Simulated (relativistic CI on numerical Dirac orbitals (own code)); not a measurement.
# Level scheme of Cn105+

Calculated at this level of theory: Dirac-Coulomb-Breit CI, separate exchange-only KLI orbitals for each configuration, model QED, unscaled Slater integrals (own radial code, finite nucleus).

CI space (outside the closed core 1s2): 2s2 2p3, 2s 2p4, 2p5, 2s2 2p2 3s, 2s2 2p2 3p, 2s2 2p2 3d, 2p4 3s, 2s 2p3 3s, 2p4 3p, 2p4 3d, 2s2 2p2 4s, 2s 2p3 3p, 2s2 2p2 4p, 2s2 2p 3s2, 2s2 2p2 4d, 2s2 2p2 4f. Levels of other configurations are missing.

```tsv
No.	Configuration	Term	J	E (eV)	%	Lifetime (s)	jj configuration (%)
41	2s 2p3(2P°)<1P°> 3p	2D	3/2	31113.9	37	2.79e-16	2s 2p3/2 3p1/2 (100)
42	2p2(3P) 3p	4D°	5/2	33646.8	49	5.61e-15	2p1/2 2p3/2 3p3/2 (100)
43	2p2(1D) 3p	2P°	1/2	33650.8	38	5.60e-15	2p1/2 2p3/2 3p3/2 (100)
44	2p2(1D) 3p	2F°	7/2	33651.6	66	5.56e-15	2p1/2 2p3/2 3p3/2 (100)
45	2p2(3P) 3p	2D°	3/2	33652.6	52	5.56e-15	2p1/2 2p3/2 3p3/2 (100)
46	2p2(3P) 3p	4S°	3/2	33705.2	36	5.65e-15	2p1/2 2p3/2 3p3/2 (100)
47	2p2(1D) 3p	2D°	5/2	33708.1	68	5.58e-15	2p1/2 2p3/2 3p3/2 (100)
48	2p2(1D) 3p	2P°	1/2	33759.1	87	4.70e-15	2p1/2 2p3/2 3p3/2 (100)
49	2p2(3P) 3d	4F	5/2	33811.1	46	9.41e-16	2p1/2 2p3/2 3d3/2 (100)
50	2p2(3P) 3d	4F	3/2	33816.6	43	2.51e-16	2p1/2 2p3/2 3d3/2 (100)
51	2p2(1D) 3d	2G	7/2	33823.4	59	1.85e-15	2p1/2 2p3/2 3d3/2 (100)
52	2p2(3P) 3d	4D	1/2	33833.9	72	3.31e-16	2p1/2 2p3/2 3d3/2 (100)
53	2p2(3P) 3d	2D	5/2	33843.4	39	7.64e-17	2p1/2 2p3/2 3d3/2 (100)
54	2p2(1D) 3d	2D	3/2	33848.9	48	8.24e-17	2p1/2 2p3/2 3d3/2 (100)
55	2p2(1D) 3d	2P	1/2	33869.9	40	8.27e-17	2p1/2 2p3/2 3d3/2 (100)
56	2s 2p3(2P°)<3P°> 3p	4D	7/2	34211.6	51	6.00e-15	2s 2p3/2 3p3/2 (100)
57	2s 2p3(2P°)<3P°> 3p	2P	3/2	34236.3	33	9.72e-16	2s 2p3/2 3p3/2 (100)
58	2s 2p3(2P°)<3P°> 3p	4P	5/2	34268.6	39	1.06e-15	2s 2p3/2 3p3/2 (100)
59	2s 2p3(2P°)<3P°> 3p	2P	1/2	34282.1	42	5.85e-16	2s 2p3/2 3p3/2 (100)
60	2s 2p3(2P°)<1P°> 3p	2D	5/2	34397.0	35	4.48e-16	2s 2p3/2 3p3/2 (99)
61	2s 2p3(2P°)<1P°> 3p	2P	3/2	34430.5	37	4.43e-16	2s 2p3/2 3p3/2 (94)
62	2s 2p3(2D°)<3D°> 3p	4P	1/2	34438.7	35	6.44e-16	2s 2p3/2 3p3/2 (97)
63	2p2(3P) 3d	4D	7/2	34452.3	48	1.48e-14	2p1/2 2p3/2 3d5/2 (100)
64	2p2(1D) 3d	2G	9/2	34459.7	66	2.20e-13	2p1/2 2p3/2 3d5/2 (100)
65	2s 2p4(3P)	4P	1/2	34460.6	43	5.12e-16	2s 2p3/2^4 (100)
66	2p2(3P) 3d	2F	5/2	34477.3	41	1.59e-16	2p1/2 2p3/2 3d5/2 (100)
67	2p2(3P) 3d	2P	3/2	34478.9	45	1.72e-16	2p1/2 2p3/2 3d5/2 (94)
68	2p2(3P) 3d	4P	5/2	34498.4	43	7.65e-17	2p1/2 2p3/2 3d5/2 (99)
69	2p2(1D) 3d	2F	7/2	34501.3	72	7.47e-17	2p1/2 2p3/2 3d5/2 (100)
70	2p2(3P) 3d	2D	3/2	34526.6	59	1.10e-16	2p1/2 2p3/2 3d5/2 (100)
```

Energies count from the lowest computed level; ° marks odd parity; lifetimes are radiative, by E1, M1, E2, M2 decay to levels of this space only. Percentages are summed over parent terms; the parents shown are those of the largest component, closed shells are left out there, and <> holds an intermediate term. Filled j subshells are mostly left out of the jj labels.

The mean weight of the leading LS term, summed over parents, in these 30 levels is 49 %, and that of the leading jj configuration (from the same eigenvectors) 99 %, so jj coupling describes them better and the LS labels are nominal.

At this charge energies of transitions that change n are usually good to better than 1 %, and those within a shell (Δn = 0) to a few per cent.

LS names give the leading component of a level, which can be under half, so a name can repeat, a term be missing and a line seem to break the LS rules.

Timing: the run behind this needed 1.5 s (wall time) on one thread (processor not recorded).
